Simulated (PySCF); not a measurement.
FNa, charge +1, doublet, at the geometry of the source list (a state made from the parent by changing its charge; the spin is typed, not shown lowest). Base run: DF-HF/6-311++G** in PySCF.

The PySCF input:
```python
from pyscf import gto, scf
import numpy

mol = gto.Mole()
mol.atom = '''
    Na   -0.46820000   -0.38610000   -0.63250000
    F     0.46820000    0.38610000    0.63250000
'''
mol.basis = '6-311++g**'
mol.charge = 1
mol.spin = 1
mol.verbose = 4
mol.build()
print('smallest overlap eigenvalue', numpy.linalg.eigvalsh(mol.intor('int1e_ovlp'))[0])

mf = scf.UHF(mol)
mf = mf.density_fit(auxbasis='def2-universal-jkfit')
mf.kernel()
```

The base run was repeated with changes; each row names its change, and settings that it needs were set with it.

```tsv
change	ΔE vs base (µEh)	basis functions	orbitals kept	SCF cycles	outcome
base	0.0	52	52	9	converged
remove_linear_dep_ threshold = 1e-5	0.0	52	52	9	converged
remove_linear_dep_ threshold = 1e-4	0.0	52	52	9	converged
remove_linear_dep_ threshold = 1e-6	0.0	52	52	9	converged
remove_linear_dep_ threshold = 1e-2	-	52	-	50	not converged
cart = on	-126	54	54	9	converged
remove_linear_dep_ threshold = 1e-8	0.0	52	52	9	converged
uncontracted = on (with mol.basis = 'unc-6-311++g**')	-8383	83	83	9	converged
remove_linear_dep_ threshold = 1e-3	0.0	52	52	9	converged
```

Open shells are given as the SCF converged; they aren't shown to be the lowest states, and a large step between rows can be another state.
